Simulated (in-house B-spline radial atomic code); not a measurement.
Ts⁶⁺. Computed with a B-spline radial atomic code. Model: all-electron spherical atom, spin shells full or empty, radial basis limit, no spin-orbit coupling, Breit or QED, empty-state partial waves extrapolated as (l+1/2)^-4, RPA, G0W0 and static COHSEX of the highest shell as one setting changes (uncorrelated shells keep exact exchange).

Configuration taken from the isoelectronic series.

In a row where one electron alone is correlated, RPA and GW hold only self-correlation.

Without the two-electron picture change, core correlation of heavy ions comes too large.

Given: element Ts; charge 6; filled core Rn; hamiltonian one-electron scalar X2C; mean-field start Hartree-Fock; highest l of empty states 9; nuclear rms radius 6.1289 fm; highest mean-field shell 7s up.

Shell: 5f 7 7, 6d 5 5, 7s 1 0 (electrons up and down).

```
lowest nl shells left uncorrelated  RPA correlation energy (hartree)  G0W0 level (eV)  G0W0 minus most complete (meV)  COHSEX level (eV)  linearised minus solved G0W0 (meV)
                                 0                           -10.645          -91.061                               0             -92.94                                -0.1
                                 1                                 ?                ?                               ?                  ?                                   ?
                                 2                           -9.8479          -91.061                            -0.5            -92.942                                -0.1
                                 3                           -9.1225           -91.06                             1.1            -92.939                                -0.1
                                 4                           -8.9093          -91.063                            -2.3            -92.947                                -0.1
                                 5                           -8.2421          -91.061                            -0.7            -92.946                                -0.1
                                 6                           -7.1041          -91.053                             8.2            -92.931                                -0.1
                                 7                           -6.9141          -91.063                            -2.5            -92.956                                -0.1
                                 8                           -6.3308          -91.062                            -1.2            -92.963                                -0.1
                                 9                                 ?                ?                               ?                  ?                                   ?
                                10                           -3.7461          -90.972                            88.4            -92.833                                -0.1
                                11                           -3.6007          -90.993                            68.1             -92.88                                -0.1
                                12                           -3.1229              -91                            60.5            -92.913                                -0.1
                                13                            -2.274          -90.966                              95            -92.833                                -0.1
                                14                           -2.0971          -91.032                            29.2            -92.953                                -0.1
                                15                          -0.78791          -90.651                           410.2            -92.328                                   0
                                16                          -0.47819          -90.666                           394.7            -92.359                                   0
                                17                        -0.0075255          -89.547                          1513.5            -89.975                                   0
```

Q: What follows for lowest nl shells left uncorrelated = 9?

A: RPA correlation energy -5.2856 hartree; G0W0 level -91.042 eV; G0W0 minus most complete 19 meV; COHSEX level -92.932 eV; linearised minus solved G0W0 -0.1 meV.

Q: What follows for lowest nl shells left uncorrelated = 1?

A: RPA correlation energy -10.12 hartree; G0W0 level -91.06 eV; G0W0 minus most complete 0.3 meV; COHSEX level -92.94 eV; linearised minus solved G0W0 -0.1 meV.

Time and hardware: 18 timed runs behind this needed 1.3 to 13 s of wall time each (median 6.5 s), on one thread of Arm Neoverse V1. The hosts were shared with other jobs.
